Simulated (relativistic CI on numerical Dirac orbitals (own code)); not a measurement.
## Mc⁸³⁺: q coefficients and field-shift factors

Calculated at this level of theory: Dirac-Coulomb-Breit CI, orbitals from a KLI potential per configuration, derivatives by finite differences, unscaled Slater integrals, QED left out (own radial code, finite nucleus).

Configurations in the expansion (outside the closed core [Ar] 3d10): 4s²4p², 4s²4p4d, 4s4p³, 4s²4d², 4s²4p4f, 4p⁴, 4s4p²4d, 4s²4f². Levels of other configurations are missing.

With x = (α/α₀)² − 1 an excitation energy changes as ω = ω₀ + qx; K = 2q/ω₀ is the relative enhancement. Terms are leading LS components, so labels can repeat. The field-shift factor is F = δν/δ⟨r²⟩ for the transition from the lowest level.

Lowest level 4s²4p² ³P0.

| Level | ω₀ (cm⁻¹) | q (cm⁻¹) | K | F (GHz/fm²) |
| --- | --- | --- | --- | --- |
| 4s²4p² ³P1 | 8992140 | 1.658e+07 | 3.69 | -40500 |
| 4s²4p² ¹D2 | 9048235 | 1.655e+07 | 3.66 | -40500 |
| 4s4p³ ³P°2 | 10810384 | 1.67e+07 | 3.09 | -159000 |
| 4s4p³ ¹P°1 | 11021127 | 1.665e+07 | 3.02 | -152000 |
| 4s²4p4d ³F°2 | 11492302 | 1.68e+07 | 2.92 | -40000 |
| 4s²4p4d ³D°1 | 11804978 | 1.676e+07 | 2.84 | -46800 |
| 4s²4p4d ³P°2 | 13214187 | 1.849e+07 | 2.8 | -39800 |
| 4s²4p4d ³F°3 | 13236136 | 1.849e+07 | 2.79 | -39100 |
| 4s4p²4d ³D1 | 13314986 | 1.695e+07 | 2.55 | -159000 |
| 4s4p²4d ³D2 | 13381721 | 1.695e+07 | 2.53 | -159000 |
| 4s4p²4d ³D3 | 14995568 | 1.864e+07 | 2.49 | -157000 |
| 4s4p²4d ³D2 | 15123468 | 1.863e+07 | 2.46 | -158000 |
| 4s²4p4f ³G3 | 15790088 | 1.846e+07 | 2.34 | -38500 |
| 4s²4p4f ³F2 | 15898307 | 1.853e+07 | 2.33 | -39300 |
| 4s²4p4f ³D3 | 16361335 | 1.896e+07 | 2.32 | -39700 |
| 4s²4p4f ³G4 | 16366978 | 1.897e+07 | 2.32 | -38200 |
| 4s²4p² ³P2 | 18098585 | 3.316e+07 | 3.66 | -81800 |
| 4s²4p² ¹S0 | 18234399 | 3.317e+07 | 3.64 | -81800 |
| 4s4p³ ³D°2 | 19712246 | 3.325e+07 | 3.37 | -198000 |
| 4s4p³ ³D°3 | 19865171 | 3.325e+07 | 3.35 | -199000 |
| 4s4p³ ³P°0 | 19940823 | 3.322e+07 | 3.33 | -194000 |
| 4s4p³ ¹D°2 | 20084452 | 3.32e+07 | 3.31 | -190000 |
| 4s4p³ ³P°1 | 20085213 | 3.325e+07 | 3.31 | -195000 |

At this charge energies of transitions that change n are usually good to better than 1 %, and those within a shell (Δn = 0) to a few per cent.
